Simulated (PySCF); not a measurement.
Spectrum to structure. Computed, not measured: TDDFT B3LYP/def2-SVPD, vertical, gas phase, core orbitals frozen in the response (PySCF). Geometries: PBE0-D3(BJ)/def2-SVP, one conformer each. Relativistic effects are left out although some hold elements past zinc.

```csv
state,λ (nm),f
S1,197.1,0.0024
S2,181.1,0.0059
S3,178.7,0.035
S4,173.6,0.040
S5,173.1,0.0001
S6,165.6,0.0045
S7,164.6,0.046
S8,163.6,0.0035
S9,162.9,0.015
S10,160.8,0.017
```

Triplets computed (Tamm–Dancoff): 6.07, 6.53, 6.76, 6.89 eV.

Question: Which structure fits? All have the formula C2H12GeOSi2.
A. `[C@@H]([SiH2][O][GeH3])([SiH3])C`
B. `CCO[SiH2][SiH2][GeH3]`
C. `CCO[Si@H]([SiH3])[GeH3]`

Answer: A. Its S1, at 6.29 eV, is the highest among the candidates; the nearest of the others has S1 at 6.02 eV. S1 is HOMO→LUMO (96%). Löwdin shares by element: HOMO carbon 26% or more, silicon 22%, oxygen 20% (atoms not listed hold the other 32%); LUMO germanium 30%, oxygen 13%, silicon 11% or more, hydrogen 9% or more (atoms not listed hold the other 37%). At the same level the other candidates give, for their lowest levels:
- `CCO[Si@H]([SiH3])[GeH3]`: 217 nm (f 0.031); 199 nm (f 0.028); 198 nm (f 0.086); 188 nm (f 0.020); 185 nm (f 0.030); T1 5.15 eV; HOMO -7.30, LUMO -0.64 eV
- `CCO[SiH2][SiH2][GeH3]`: 206 nm (f 0.140); 201 nm (f 0.005); 191 nm (f 0.000); 184 nm (f 0.049); 179 nm (f 0.168); T1 5.36 eV; HOMO -7.54, LUMO -0.73 eV

Conformer computed: `[CH3:1][C@@H:2]([SiH3:3])[SiH2:4][O:5][GeH3:6]`: C1–C2–Si4–O5 -59°, C2–Si4–O5–Ge6 -86°.

Timing: 3 timed runs behind this (TDDFT B3LYP/def2-SVPD; inputs of 18 atoms) took 5.3 to 6.4 min of wall time each, on one thread of Arm Neoverse N1 or Arm Neoverse V1. The hosts were shared with other jobs.
